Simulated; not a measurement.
Values are calculated unless marked as measured or tabulated.
Species: the dubnium ion Db4+. Configuration: [Rn] 5f14 6d0.5 7d0.5 (fractional occupations, a model configuration). Code: a radial shooting solver on a logarithmic mesh with Libxc functionals. Model: Dirac Kohn-Sham, PBE, spin-unpolarised, spherical densities, finite nucleus; open shells are shared between the two j in proportion to 2j + 1; Fermi nuclear charge, rms radius 5.96 fm (estimated from 0.836 A^(1/3) + 0.57 fm).

Spin-orbit splittings of the eigenvalues, e(l+1/2) - e(l-1/2), with zeta = 2 splitting/(2l+1) and mean radii in bohr:

| shell | occ. | splitting (eV) | zeta (eV) | <r> j=l-1/2 | <r> j=l+1/2 |
|---|---|---|---|---|---|
| 2p | 6 | 7571 | 5048 | 0.03592 | 0.04810 |
| 3p | 6 | 1803 | 1202 | 0.1111 | 0.1328 |
| 3d | 10 | 331.9 | 132.8 | 0.1136 | 0.1197 |
| 4p | 6 | 500.1 | 333.4 | 0.2531 | 0.2937 |
| 4d | 10 | 85.91 | 34.36 | 0.2861 | 0.2974 |
| 4f | 14 | 24.53 | 7.009 | 0.2781 | 0.2834 |
| 5p | 6 | 135.1 | 90.07 | 0.5285 | 0.6119 |
| 5d | 10 | 19.69 | 7.874 | 0.6598 | 0.6872 |
| 5f | 14 | 3.365 | 0.9615 | 0.8800 | 0.9042 |
| 6p | 6 | 23.56 | 15.71 | 1.207 | 1.442 |
| 6d | 0.5 | 1.971 | 0.7884 | 1.881 | 1.967 |
| 7d | 0.5 | 0.4848 | 0.1939 | 4.199 | 4.306 |

Cost: the run behind this took 0.21 s of wall time on one thread (processor not recorded).
